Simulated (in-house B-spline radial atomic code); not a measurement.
Whole-atom quantities along the 9-electron series, configuration [He] 2s2 2p5. Computed with a B-spline radial code for spherical atoms: non-relativistic Hartree-Fock, average of the configuration, point nuclei.

This level leaves out relativity, spin-orbit splitting included, which matters for heavy ions.

```tsv
ion	Z	E/Z² (Eh)	Σ<r²> (bohr²)	n(0)/Z³ (bohr⁻³)	Lamb diamagnetic shielding (ppm)	repulsion over attraction
Tl72+	81	-1.7886	0.040094	0.70181	5265.05	0.023118
Pb73+	82	-1.7897	0.039077	0.70198	5331.62	0.022841
Bi74+	83	-1.7907	0.038098	0.70215	5398.18	0.02257
Po75+	84	-1.7917	0.037155	0.70231	5464.74	0.022306
At76+	85	-1.7926	0.036247	0.70247	5531.31	0.022047
Rn77+	86	-1.7936	0.035372	0.70263	5597.87	0.021795
Fr78+	87	-1.7945	0.034529	0.70278	5664.44	0.021548
Ra79+	88	-1.7954	0.033715	0.70293	5731	0.021307
Ac80+	89	-1.7963	0.032929	0.70307	5797.57	0.021071
Th81+	90	-1.7971	0.032171	0.70321	5864.13	0.020841
Pa82+	91	-1.798	0.031438	0.70335	5930.7	0.020615
U83+	92	-1.7988	0.030731	0.70349	5997.26	0.020394
Np84+	93	-1.7996	0.030047	0.70362	6063.82	0.020178
Pu85+	94	-1.8004	0.029385	0.70375	6130.39	0.019966
Am86+	95	-1.8011	0.028745	0.70388	6196.95	0.019759
Cm87+	96	-1.8019	0.028126	0.70401	6263.52	0.019556
Bk88+	97	-1.8026	0.027527	0.70413	6330.08	0.019357
Cf89+	98	-1.8034	0.026946	0.70425	6396.65	0.019163
Es90+	99	-1.8041	0.026384	0.70437	6463.21	0.018972
Fm91+	100	-1.8048	0.025839	0.70448	6529.77	0.018784
Md92+	101	-1.8055	0.025311	0.7046	6596.34	0.018601
No93+	102	-1.8061	0.024799	0.70471	6662.9	0.018421
Lr94+	103	-1.8068	0.024302	0.70482	6729.47	0.018244
Rf95+	104	-1.8074	0.02382	0.70492	6796.03	0.018071
Db96+	105	-1.8081	0.023353	0.70503	6862.6	0.017901
Sg97+	106	-1.8087	0.022898	0.70513	6929.16	0.017734
```

Problem. With what power of Z does the column «Σ<r²> (bohr²)» change over this range?

Solution. A fit of the logarithm of its size against log Z from Z = 81 to 106 has slope -2.08. Unscreened non-relativistic hydrogenic orbitals would give -2.

Time and hardware: 26 timed runs behind this needed 0.02 to 0.04 s of wall time each (median 0.04 s), on one thread (processor not recorded).
